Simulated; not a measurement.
Two isomers of CH5FSiZn: A = `F[CH]([SiH3])[ZnH]`, B = `C[SiH](F)[ZnH]`.

Gas-phase electronic energies from the program, PBE0-D4/def2-TZVP geometries. CCSD(T)/CBS is the MP2 limit (def2-TZVPP, def2-QZVPP) plus CCSD(T) − MP2 in def2-TZVPP, frozen cores. Functionals use def2-TZVPP. B3LYP here is the variant with VWN-RPA as its local correlation; programs differ in this. Scalar relativity is left out up to krypton.

Which isomer does CCSD(T)/CBS put lower? Give the gap. (Estimate.)

The program gave: B, by 280.0 kJ/mol.

Give E(B) − E(A) in kJ/mol with PBE0-D4, CCSD/def2-TZVPP, B2PLYP, B3LYP-D4, B3LYP, ωB97M-V, HF/def2-TZVPP. (Best estimate.)

Computed: PBE0-D4 -276.6, CCSD/def2-TZVPP -277.7, B2PLYP -277.7, B3LYP-D4 -273.2, B3LYP -274.9, ωB97M-V -275.8, HF/def2-TZVPP -286.9. None reverses the order clearly.

Largest T1 diagnostic: 0.015.

In def2-TZVPP, CCSD(T) changes the Hartree–Fock value by +12.4 kJ/mol (the triples alone add +3.2 kJ/mol) and MP2 changes it by +4.8 kJ/mol. From PBE to PBE0 (25 % exact exchange), in def2-TZVPP and without D4, E(B) − E(A) moves by −9.2 kJ/mol.

Wall times of runs on species here (9 atoms): PBE0-D4/def2-TZVPP single point (2 runs), 2.3 to 2.4 s each; PBE0-D4/def2-TZVP vibrational analysis, 2.2 min. They ran on 4 threads of Arm Neoverse V2 (where recorded). Some hosts were shared, and the program was a development build.
